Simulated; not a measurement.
Results of a calculation; reference values are marked as such.
Task: These are the eigenvalues of the occupied orbitals of an atom or ion with whole-number occupations (eV). Level of theory: Dirac Kohn-Sham, PBE, spin-unpolarised, spherical densities, finite nucleus; Fermi nuclear charge, rms radius of each element as measured or else 0.836 A^(1/3) + 0.57 fm (a radial shooting solver on a logarithmic mesh with Libxc functionals).

1s1/2: -95681.99
2s1/2: -17339.79
2p1/2: -16684.47
2p3/2: -14084.77
3s1/2: -4238.127
3p1/2: -3939.217
3p3/2: -3353.183
3d3/2: -2863.285
3d5/2: -2740.036
4s1/2: -1006.132
4p1/2: -874.5761
4p3/2: -728.2301
4d3/2: -514.1969
4d5/2: -486.9015
4f5/2: -208.0265
4f7/2: -201.5320
5s1/2: -196.2584
5p1/2: -149.2059
5p3/2: -119.3856
5d3/2: -52.2582
5d5/2: -48.3144
6s1/2: -28.6737
6p1/2: -17.7161
6p3/2: -14.2291

Which element is it, and in what charge state? The configuration may be excited. Open shells, if any, are shared by 2j + 1.

Result: Z = 85, astatine, charge +1: At+ in [Xe] 4f14 5d10 6s1 6p5. The list shows which subshells hold electrons but not how many an open one holds; the 1s level, -3516.2 hartree, gives Z - s = 83.9 by -(Z - s)^2/2, which with screening and relativity narrows Z to a few neighbours, and the depths of the outer levels then fix element, charge and occupations together.

Time and hardware: the run behind this took 0.16 s on one thread (processor not recorded).
